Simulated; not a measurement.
Reaction (cleavage of the Si–Ge bond): `[CH3][GeH2][SiH2]P` + H₂Se → `P[SiH2][SeH]` + `[CH3][GeH3]`

Computed with an electronic-structure code on PBE0-D4/def2-TZVP structures; ΔE is electronic, products minus reactants. CCSD(T)/CBS adds triple-zeta CCSD(T) − MP2 to the extrapolated MP2 energy (def2 sets, frozen cores). Functionals use def2-TZVPP. For Ge, Se outer-core shells are correlated without core-valence functions, which leaves a few kJ/mol of doubt a bond. Scalar relativity is left out up to krypton. Each species was taken in one conformer, which may not be the lowest.

```json
{"level": "r2SCAN-D4", "ΔE (kJ/mol)": "-43.4"}
{"level": "PBE0-D4", "ΔE (kJ/mol)": "-40.6"}
{"level": "ωB97X-V", "ΔE (kJ/mol)": "-43.9"}
{"level": "B2PLYP", "ΔE (kJ/mol)": "-46.0"}
{"level": "CCSD/def2-TZVPP", "ΔE (kJ/mol)": "-42.0"}
{"level": "MP2/def2-QZVPP", "ΔE (kJ/mol)": "-50.0"}
{"level": "HF/CBS(def2)", "ΔE (kJ/mol)": "-55.7"}
{"level": "MP2/CBS(def2)", "ΔE (kJ/mol)": "-51.3"}
```

(1) What does CCSD(T)/CBS give? (Estimate.)

Largest T1 diagnostic among the species: 0.012.

## Answers

(1) Computed: -44.9 kJ/mol. The listed levels differ from it by 1.5, 4.3, 1.0, -1.1, 2.9, -5.1, -10.8, -6.4 kJ/mol.

From PBE to PBE0 (25 % exact exchange), in def2-TZVPP and without D4, ΔE moves by −3.1 kJ/mol. In def2-TZVPP, CCSD(T) changes the Hartree–Fock value by +13.8 kJ/mol (the triples alone add +1.0 kJ/mol) and MP2 changes it by +7.3 kJ/mol.

CCSD(T)/CBS has its own doubt, a few kJ/mol and more with outer-core shells, so smaller differences from it don't rank the levels.

Wall-clock times of runs on species here (3 to 13 atoms): PBE0-D4/def2-TZVPP single point (4 runs), 0.56 to 23 s each on 2 to 4 threads; CCSD(T)/def2-QZVPP single point, 7.5 s on 2 threads; MP2/def2-QZVPP single point (3 runs), 18 s to 1.9 min each on 2 to 4 threads; PBE0-D4/def2-TZVP vibrational analysis (3 runs), 4.5 s to 2.6 min each on 2 threads. They ran on various AMD EPYC and Arm Neoverse processors (where recorded). Some hosts were shared with other jobs. The program was a development build.
